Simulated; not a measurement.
A made-up structure of C2H5BS, closed shell:

```csv
atom,x (Å),y (Å),z (Å)
B1,0.4318,0.1116,-1.3638
C2,-0.9066,0.2993,-0.7764
S3,-1.4142,0.1973,0.6302
C4,0.2783,-0.2149,1.0775
H5,1.5554,-0.0429,-1.8781
H6,-1.7964,0.5479,-1.2325
H7,0.1130,-0.3111,1.9662
H8,1.0615,0.6444,0.9259
H9,0.6772,-1.2316,0.6511
```

It is relaxed with PBE-D4/def2-SVP and then PBE0-D4/def2-TZVP. Atoms count as bonded within 1.22 times the sum of their covalent radii (H–H: 0.88 Å). The end point is not checked to be a true minimum.

Question: Does its bonding change? (A judgement: the text doesn't fix the answer.)

Answer: The calculation gives: No: no bond forms or breaks.

Where it ends: The first stage lowers the energy by 3.62 eV in 7 steps. It ends as C₂H₅BS ([BH][CH][S][CH3]):
```
9
angstrom
B 0.3271 0.1738 -1.6426
C -0.8926 0.3310 -1.0040
S -1.2895 0.1677 0.6842
C 0.3223 -0.2616 1.3365
H 1.3482 0.0462 -2.2077
H -1.7531 0.5941 -1.6183
H 0.2173 -0.4015 2.4123
H 1.0389 0.5428 1.1501
H 0.6813 -1.1926 0.8895
```

Labels in which every atom is bracketed show which atoms are joined, not bond orders.

For scale, one of the runs: PBE0-D4/def2-TZVP relaxation, 160 basis functions, launched by `dft run in.yaml --threads 2 --pin off --events-out ev --progress --plain --max-ram 4352MiB`. The run took about 28 s on 2 CPU threads of an Arm Neoverse V2 (shared host).
